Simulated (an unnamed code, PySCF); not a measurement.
C₂H₁₀O₂Si₂, SMILES [Si@](C)([SiH3])(OC)O. Atoms are numbered in the order given.

```xyz
16

C     -1.3439     1.8997    -0.8663
O     -0.4534     1.4797     0.1441
Si     0.4449     0.0654     0.1515
C      1.4997    -0.0104    -1.4039
O      1.3679     0.1061     1.5391
Si    -0.9480    -1.8133     0.3771
H     -0.8350     2.0291    -1.8395
H     -1.7720     2.8695    -0.5705
H     -2.1755     1.1841    -1.0049
H      2.1643    -0.8896    -1.3838
H      0.8755    -0.0814    -2.3108
H      2.1278     0.8923    -1.4979
H      1.8681     0.9217     1.6895
H     -0.1635    -3.0819     0.3801
H     -1.7475    -1.7397     1.6322
H     -1.9014    -1.8777    -0.7718
```
Charge 0, spin multiplicity 1.

Coordinates come from a TPSSh-D3(BJ)/def2-SVP optimisation. The structure was generated by enumeration; whether it is a known compound was not checked. One conformer was computed; it need not be the lowest.

Two levels are set side by side: PBE-D3(BJ)/def2-SVP (unnamed code) and TPSSh-D3(BJ)/def2-SVP (PySCF). Each level has its own optimised geometry; the coordinates shown are those of the second. Frequencies come from the Hessian of PySCF at each geometry. Differences are taken from unrounded values.

```json
[
 {"quantity": "mean bond length (Å)", "TPSSh-D3(BJ)": "1.403"},
 {"quantity": "bond C1–O2 (Å)", "TPSSh-D3(BJ)": "1.411"},
 {"quantity": "bond O2–Si3 (Å)", "TPSSh-D3(BJ)": "1.675"},
 {"quantity": "bond Si3–C4 (Å)", "TPSSh-D3(BJ)": "1.881"},
 {"quantity": "bond Si3–O5 (Å)", "TPSSh-D3(BJ)": "1.667"},
 {"quantity": "bond Si3–Si6 (Å)", "TPSSh-D3(BJ)": "2.350"},
 {"quantity": "bond C1–H7 (Å)", "TPSSh-D3(BJ)": "1.106"},
 {"quantity": "bond C1–H8 (Å)", "TPSSh-D3(BJ)": "1.101"},
 {"quantity": "bond C1–H9 (Å)", "TPSSh-D3(BJ)": "1.106"},
 {"quantity": "bond C4–H10 (Å)", "TPSSh-D3(BJ)": "1.102"},
 {"quantity": "bond C4–H11 (Å)", "TPSSh-D3(BJ)": "1.103"},
 {"quantity": "bond C4–H12 (Å)", "TPSSh-D3(BJ)": "1.104"},
 {"quantity": "bond O5–H13 (Å)", "TPSSh-D3(BJ)": "0.968"},
 {"quantity": "bond Si6–H14 (Å)", "TPSSh-D3(BJ)": "1.492"},
 {"quantity": "bond Si6–H15 (Å)", "TPSSh-D3(BJ)": "1.490"},
 {"quantity": "bond Si6–H16 (Å)", "TPSSh-D3(BJ)": "1.494"},
 {"quantity": "highest harmonic wavenumber (cm⁻¹)", "TPSSh-D3(BJ)": "3818"},
 {"quantity": "mean harmonic wavenumber (cm⁻¹)", "TPSSh-D3(BJ)": "1235"},
 {"quantity": "zero-point energy (kcal/mol)", "TPSSh-D3(BJ)": "74.14"}
]
```

Problem. What does PBE-D3(BJ) give, and how far is it from TPSSh-D3(BJ)? (An estimate is asked for; the answer gives what the named calculation found.)

Solution. 
```csv
quantity,PBE-D3(BJ),PBE-D3(BJ) minus TPSSh-D3(BJ)
mean bond length (Å),1.412,0.009
bond C1–O2 (Å),1.411,0.000
bond O2–Si3 (Å),1.688,0.013
bond Si3–C4 (Å),1.885,0.004
bond Si3–O5 (Å),1.677,0.010
bond Si3–Si6 (Å),2.355,0.005
bond C1–H7 (Å),1.116,0.010
bond C1–H8 (Å),1.110,0.009
bond C1–H9 (Å),1.116,0.010
bond C4–H10 (Å),1.109,0.007
bond C4–H11 (Å),1.110,0.007
bond C4–H12 (Å),1.110,0.007
bond O5–H13 (Å),0.974,0.006
bond Si6–H14 (Å),1.507,0.015
bond Si6–H15 (Å),1.505,0.015
bond Si6–H16 (Å),1.510,0.015
highest harmonic wavenumber (cm⁻¹),3743,-75
mean harmonic wavenumber (cm⁻¹),1196,-38
zero-point energy (kcal/mol),71.84,-2.31
```

GGA bonds tend to be longer and softer than those of functionals with exact exchange. Differences between two approximate levels are no errors against the true value.
